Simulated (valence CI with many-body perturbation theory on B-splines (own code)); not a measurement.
The numbers below are computed, except where a source is named.
A CI+MBPT run for Sg91+

Level of theory: configuration interaction combined with many-body perturbation theory (CI+MBPT): five valence electrons over a frozen Dirac-Fock core [Ne], radial functions for each j: 5 s, 5 p, 3 d, 2 f, with the one-electron correlation potential Σ1 (screened to all orders), the two-electron term Σ2, the three-electron term Σ3, Breit, model QED; selected single and double excitations, second order for the rest, scaled by the run's own slope (own B-spline code, finite nucleus).

Command, and the settings that its task file holds:

```sh
python run_cv.py task.json out
```

```
atom Sg  Z=106  mass_number=269  rms_radius_fm=5.9666
core [Ne]
valence 3s2 3p3
avg = 1
basis = S
breit = 1
cap = 10000
capref = 1200
cscale = 1
de = 0.0
dress = 0
eps = 2e-08
extrap = 1
h = 0.27
hh = 1
l2 = 3
lcore = 6
maxit = 60
n2 = 5
natural = 0
nlev = 21
nno = [2, 2, 1, 1, 0]
nroot = 26
nsp = [3, 3, 2, 1, 0]
pt2 = 1
qed = 1
rpa = 1
s1 = 1
s2 = 1
s3 = 1
screen = 1
tol = 2e-05
whole = 1
```

It took 13 s on 1 thread of Arm Neoverse V1 (shared host).

Log. The first blocks belong to the next ion, which gives the ionisation energy. Fields: 2J, parity (1 odd), roots, reference size, generating configurations, candidates as configurations/state functions, variational space P, stored matrix elements, Davidson steps; e2 is the range of second-order energies in hartree. The first line gives the box (bohr), its intervals, the orbitals and the steps of their self-consistent field. Window is the range of levels sought, series limit the energy at which the first omitted orbital would enter, core excitation an estimate of the first excitation out of the core, left out the lowest levels not solved, and shifts from estimates the range by which levels moved from their first estimate, all in cm⁻¹.

```
rmax 0.9 intervals 52 orbitals 25 references ['3s2 3p3', '3s2 3p2 3d', '3s 3p4', '3s2 3p 3d2', '3s 3p3 3d'] scf 3 t 0.7
2J=0 par=0 roots 2 ref 27 generators 6 cand 1285/1889 P 467/645 nnz 0 it 0
2J=0 par=0 roots 2 ref 27 generators 7 cand 1017/1627 P 621/906 nnz 0 it 0
   second order: generators 8 cand 863/1366 e2 -0.00000 -0.00000
reference levels 428, estimated 71, window 23291408 1/cm; series limit 74653115, core excitation 134708113
2J=3 par=1 roots 6 ref 42 generators 7 cand 2261/17728 P 819/3549 nnz 1.4e+06 it 4
2J=3 par=1 roots 6 ref 42 generators 12 cand 2655/20918 P 1793/9991 nnz 8.8e+06 it 4
   second order: generators 20 cand 2143/22147 e2 -0.00009 -0.00000
2J=3 par=0 roots 7 ref 69 generators 6 cand 2040/15827 P 817/3587 nnz 1.4e+06 it 4
2J=3 par=0 roots 7 ref 69 generators 11 cand 2642/23910 P 1788/9978 nnz 9e+06 it 5
   second order: generators 22 cand 2156/22051 e2 -0.00002 -0.00001
2J=5 par=0 roots 7 ref 71 generators 6 cand 2061/18126 P 775/3590 nnz 1.4e+06 it 4
2J=5 par=0 roots 7 ref 71 generators 12 cand 2670/27915 P 1709/9968 nnz 9.2e+06 it 5
   second order: generators 21 cand 2106/26766 e2 -0.00004 -0.00002
2J=5 par=1 roots 5 ref 36 generators 6 cand 2300/20435 P 726/3525 nnz 1.4e+06 it 4
2J=5 par=1 roots 5 ref 36 generators 9 cand 2485/26177 P 1652/9986 nnz 9.3e+06 it 5
   second order: generators 20 cand 2562/28574 e2 -0.00010 -0.00002
2J=1 par=1 roots 5 ref 28 generators 6 cand 1922/9431 P 1064/3536 nnz 1.2e+06 it 4
2J=1 par=1 roots 5 ref 28 generators 9 cand 2031/11665 P 1841/7218 nnz 4.4e+06 it 4
   second order: generators 20 cand 2410/15768 e2 -0.00002 -0.00001
2J=1 par=0 roots 5 ref 45 generators 6 cand 1896/9403 P 1116/3556 nnz 1.2e+06 it 4
2J=1 par=0 roots 5 ref 45 generators 9 cand 1980/11002 P 1781/6548 nnz 3.7e+06 it 5
   second order: generators 20 cand 2017/12191 e2 -0.00002 -0.00001
2J=7 par=0 roots 4 ref 51 generators 4 cand 1581/15624 P 715/3554 nnz 1.5e+06 it 4
2J=7 par=0 roots 4 ref 51 generators 8 cand 2229/24181 P 1443/9728 nnz 1e+07 it 5
   second order: generators 15 cand 2160/24057 e2 -0.00003 -0.00001
2J=7 par=1 roots 2 ref 25 generators 4 cand 1593/15683 P 703/3516 nnz 1.6e+06 it 4
2J=7 par=1 roots 2 ref 25 generators 6 cand 1882/18391 P 1290/8542 nnz 8.1e+06 it 4
   second order: generators 10 cand 2074/22968 e2 -0.00004 -0.00002
2J=9 par=0 roots 2 ref 31 generators 3 cand 956/9023 P 792/3529 nnz 1.6e+06 it 4
2J=9 par=0 roots 2 ref 31 generators 4 cand 1162/13192 P 1126/6217 nnz 4.8e+06 it 4
   second order: generators 12 cand 1969/17954 e2 -0.00002 -0.00002
left out: unestimated 35253319, estimated 26345270, shifts from estimates -9 to 6
operators 0.4
```

The Davidson iterations converged. The settings are bad on purpose, so the numbers may not be properties of the ion.

The last digits are not significant, and no measured levels were compared; by estimate large intervals hold to a few tenths of a per cent, small ones and those within an open d or f shell to about a per cent.

```
Valence energy                            : -3030.15 hartree
Ionisation energy                         : 14190 eV (NIST: 14200 ± 300 eV (theoretical))
Reference configurations for the orbitals : 3s2 3p3, 3s2 3p2 3d, 3s 3p4, 3s2 3p 3d2, 3s 3p3 3d
Radial orbitals                           : 25
Box radius                                : 0.9162 bohr
Largest variational space                 : 9991
Lowest levels                             : (3s^2 3p1/2^2 3p3/2) J=3/2 0.0, (3s^2 3p1/2^2 3d3/2) J=3/2 367.8, (3s^2 3p1/2^2 3d5/2) J=5/2 813.9, (3s^2 3p1/2 3p3/2^2) J=3/2 2164.1, (3s^2 3p1/2 3p3/2^2) J=5/2 2180.0, (3s^2 3p1/2 3p3/2^2) J=1/2 2205.7, (3s 3p1/2^2 3p3/2^2) J=5/2 2483.0, (3s^2 3p1/2 3p3/2 3d3/2) J=3/2 [a] 2513.0, (3s^2 3p1/2 3p3/2 3d3/2) J=5/2 [a] 2523.9, (3s^2 3p1/2 3p3/2 3d3/2) J=1/2 [a] 2526.0, (3s^2 3p1/2 3p3/2 3d3/2) J=1/2 [b] 2534.2, (3s^2 3p1/2 3p3/2 3d3/2) J=3/2 [b] 2536.3, (3s^2 3p1/2 3p3/2 3d3/2) J=7/2 2541.1, (3s^2 3p1/2 3p3/2 3d3/2) J=5/2 [b] 2596.5 eV
```

Levels are named by their leading jj configuration (3d3/2^4 stands for four electrons in 3d with j = 3/2), which in mixed levels can hold well under half, so a name can repeat and another be missing. Letters in brackets count levels of one name in rising energy.
